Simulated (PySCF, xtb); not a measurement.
Al(H)2(F)(HNMe2) (C2H9AlFN), SMILES CNC.[F][AlH2] (of its parts, which are bonded in the computed structure), neutral, multiplicity 1.

Harmonic wavenumbers (cm⁻¹) from GFN2-xTB run with xtb at its own minimum, in rising order: 58, 115, 122, 171, 195, 244, 349, 417, 455, 463, 670, 718, 829, 947, 962, 1005, 1057, 1162, 1204, 1228, 1350, 1409, 1419, 1463, 1471, 1473, 1482, 1753, 1776, 2952, 2954, 3013, 3021, 3025, 3028, 3290.

Task: What does PBE-D3(BJ)/def2-SVP (PySCF) give at its own minimum? (Estimate from the structure and the level; the computed values follow.)

Result: 63, 137, 196, 225, 235, 269, 367, 445, 521, 562, 709, 731, 792, 908, 984, 1000, 1052, 1128, 1195, 1222, 1369, 1379, 1397, 1419, 1427, 1433, 1437, 1832, 1838, 2966, 2967, 3062, 3066, 3090, 3103, 3397. Paired by order, the mean absolute difference is 39 cm⁻¹ and the zero-point energies are 67.5 and 68.5 kcal/mol.
